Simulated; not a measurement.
Neutral roentgenium, configuration [Rn] 5f14 6d10 7s1 (a chosen configuration; the ground configuration is not known). Calculated with a radial shooting solver on a logarithmic mesh with Libxc functionals: Dirac Kohn-Sham, BLYP, spin-unpolarised, spherical densities, point nucleus.

Spin-orbit splittings of the eigenvalues, e(l+1/2) - e(l-1/2), with zeta = 2 splitting/(2l+1) and mean radii in bohr:

shell  occ.  splitting (eV)  zeta (eV)  <r> j=l-1/2  <r> j=l+1/2
2p        6           10360       6906      0.03180      0.04509
3p        6            2500       1667       0.1002       0.1239
3d       10           429.3      171.7       0.1056       0.1121
4p        6           709.4      472.9       0.2282       0.2716
4d       10           114.9      45.95       0.2631       0.2746
4f       14           33.65      9.614       0.2540       0.2594
5p        6           201.4      134.3       0.4694       0.5553
5d       10           28.44      11.38       0.5889       0.6149
5f       14           5.818      1.662       0.7238       0.7416
6p        6           40.26      26.84        1.022        1.267
6d       10           2.715      1.086        1.766        1.954

Cost: the run behind this took 0.19 s on one thread (processor not recorded).
